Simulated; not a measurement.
Harmonic frequencies (cm⁻¹) at PBE0-D4/def2-TZVP from the program: 73, 111, 183, 348, 429, 446, 483, 626, 723, 746, 809, 903, 988, 1043, 1196, 1216, 1225, 1352, 1444, 1531, 1954, 1962, 2564, 2647, 3005, 3092, 3610.

Each molecule was computed in one conformer, which needn't be the lowest.

**Question.** Which molecule is it?
A. `B[NH][GaH][CH3]`
B. `[CH3][GaH][BH]N`
C. `BN[CH2][GaH2]`
D. `C=C(S)O[SiH3]`

**Answer.** C.

Wall times of runs on species here: PBE0-D4/def2-TZVP vibrational analysis (4 runs), 97 s to 3.3 min each. They ran on 4 threads of various AMD EPYC and Arm Neoverse processors. Shared hosts; development build.
